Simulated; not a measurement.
The titanium ion Ti2+, 20 electrons, occupied as [Ne] 3s2 3p4 3d4 (not the ground configuration).

All-electron calculation, non-relativistic Kohn-Sham, PBE, spin-unpolarised, spherical densities, point nucleus. Program: a radial shooting solver on a logarithmic mesh with Libxc functionals.

Energy parts (eV):
part                      energy
total                 -23013.658
kinetic                22993.475
electron-nucleus      -54138.927
Hartree                 9248.126
exchange-correlation   -1116.331

Orbitals (lengths in bohr, moments of r in powers of bohr):
| orbital | occ. | eigenvalue (eV) | <r^2> | <r^4> | <r> |
|---|---|---|---|---|---|
| 1s | 2 | -4862.400 | 0.006605 | 0.0001117 | 0.07016 |
| 2s | 2 | -551.7855 | 0.1265 | 0.02813 | 0.3272 |
| 2p | 6 | -464.8423 | 0.1038 | 0.02217 | 0.2902 |
| 3s | 2 | -80.4511 | 1.167 | 2.190 | 1.006 |
| 3p | 4 | -57.3103 | 1.350 | 3.149 | 1.072 |
| 3d | 4 | -21.9123 | 2.331 | 12.36 | 1.357 |

The highest occupied level is 3d at -21.912 eV. Virial ratio -V/T = 2.00088. Summed over all electrons, <r^2> = 17.95 bohr^2, which gives a Langevin (diamagnetic) susceptibility term of -14.2 x 10^-6 cm^3/mol. The electron density at the nucleus is 7142 e/bohr^3. The density falls to 0.001 e/bohr^3 at r = 3.29 bohr.

The calculation behind this took 0.07 s of wall time on one thread (processor not recorded).
